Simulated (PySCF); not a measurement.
PySCF input:

```python
from pyscf import gto, scf, dft

mol = gto.M(
    atom='''
    C    -0.82887003    0.04033910    0.27540525
    C     0.65302642   -0.04629898   -0.02558086
    Cl    1.33388926   -1.61785535    0.59742071
    Cl    1.54924575    1.29747360    0.81855229
    Cl   -1.54790087   -1.30891407   -0.83225821
    Cl   -1.33073551    1.63090185   -0.60926926
    H     0.97858506    0.00845681   -1.06452024
    ''',
    basis='def2-tzvpd',
    charge=-1,
    spin=0,
    verbose=4,
)

mf = scf.RHF(mol).density_fit(auxbasis='def2-universal-jkfit')
mf.conv_tol = 1e-9
mf.max_cycle = 100
mf.max_memory = 1500
mf.kernel()
if not mf.converged:
    mf = mf.newton()
    mf.kernel(mf.make_rdm1())
mf.analyze()
```

**Question.** Predict the final energy.

**Answer.** -1914.35705 Eh (HF/def2-TZVPD).
